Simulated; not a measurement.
Two isomers of C3H9BSi: A = `BC(=C)C[SiH3]`, B = `C[SiH]1BCC1`.

Program: an electronic-structure code. Geometries: PBE0-D4/def2-TZVP. ΔE: electronic, gas phase. CCSD(T)/CBS adds triple-zeta CCSD(T) − MP2 to the extrapolated MP2 energy (def2 sets, frozen cores). Functionals use def2-TZVPP. B3LYP here is the variant with VWN-RPA as its local correlation; programs differ in this. Each species was taken in one conformer, which may not be the lowest.

(1) Which isomer does CCSD(T)/CBS put lower? Give the gap. (Best estimate.)

(2) Give E(B) − E(A) in kcal/mol with MP2/def2-TZVPP, r2SCAN-D4, B3LYP, PBE-D4, ωB97M-V, HF/def2-TZVPP, B3LYP-D4. (Estimate.)

Largest T1 diagnostic: 0.011.

## Answers

(1) The program gave: B, by 3.8 kcal/mol.

(2) Computed: MP2/def2-TZVPP -3.8, r2SCAN-D4 -6.1, B3LYP -0.9, PBE-D4 -7.5, ωB97M-V -5.1, HF/def2-TZVPP 3.7, B3LYP-D4 -0.7. The order is the other way round with HF/def2-TZVPP.

From PBE to PBE0 (25 % exact exchange), in def2-TZVPP and without D4, E(B) − E(A) moves by −1.2 kcal/mol. In def2-TZVPP, CCSD(T) changes the Hartree–Fock value by −6.6 kcal/mol (the triples alone add +0.2 kcal/mol) and MP2 changes it by −7.5 kcal/mol.

Wall-clock times of runs on species here (14 atoms): PBE-D4/def2-TZVPP single point (2 runs), 2.2 to 3.6 s each; CCSD(T)/def2-TZVPP single point (2 runs), 2.5 to 4.3 min each. They ran on 4 threads of Arm Neoverse V1 or Intel Xeon 6975P-C. The hosts were shared, so the times are rough. The program was a development build.
